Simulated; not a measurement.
Values are calculated unless marked as measured or tabulated.
Question: The table gives one normalised radial function P(r) = r R(r) (large component) of Mc0.5+ in [Rn] 5f14 6d10 7s1.5 7p3 (r in bohr). Code: a radial shooting solver on a logarithmic mesh with Libxc functionals. Model: Dirac Kohn-Sham, PBEsol, spin-unpolarised, spherical densities, finite nucleus; open shells fill j = l - 1/2 first; Fermi nuclear charge, rms radius 6.1 fm (estimated from 0.836 A^(1/3) + 0.57 fm).

r,P
0.001858,0.0808
0.002198,0.0830
0.002579,0.0838
0.003027,0.0832
0.003552,0.0806
0.004168,0.0757
0.004892,0.0681
0.005787,0.0565
0.006791,0.0419
0.007969,0.0235
0.009352,0.0017
0.01097,-0.0231
0.01288,-0.0494
0.01511,-0.0751
0.01788,-0.0984
0.02098,-0.1129
0.02462,-0.1156
0.02889,-0.1026
0.0339,-0.0714
0.03979,-0.0227
0.04707,0.0414
0.05523,0.1030
0.06481,0.1485
0.07606,0.1597
0.08926,0.1233
0.1047,0.0391
0.1239,-0.0790
0.1454,-0.1787
0.1706,-0.2174
0.2002,-0.1625
0.235,-0.0194
0.2758,0.1576
0.3262,0.2848
0.3828,0.2706
0.4492,0.1064
0.5272,-0.1442
0.6186,-0.3627
0.726,-0.4365
0.852,-0.3154
1.008,-0.0168
1.183,0.3300
1.388,0.6272
1.629,0.7996
1.911,0.8261
2.243,0.7325
2.653,0.5609
3.114,0.3827
3.654,0.2297
4.288,0.1201
5.032,0.0538
5.905,0.0203
6.985,0.0059
8.197,0.0014
9.619,0.0003
11.29,0.0000

Which n and l does it have? It may be an empty orbital.

Answer: n = 7, l = 0: the number of nodes gives n - l - 1 = 6, the rise at small r points to l (this Dirac orbital starts outside the nucleus as r^gamma with gamma = sqrt((l + 1)^2 - (Z/c)^2) = 0.54; the j = 1/2 orbital of l + 1 starts with the same power, but with a smaller coefficient, and then steepens), and the extent must fit the shell. The curve is that of 7s1/2. 7s1/2: eigenvalue -21.075 eV, 6 radial nodes at r = 0.00946, 0.0423, 0.111, 0.239, 0.482, 1.02 bohr, <r> = 2.06 bohr, 90 % of the charge inside 2.97 bohr.

Run time: the run behind this needed 0.29 s of wall time on one thread (processor not recorded).
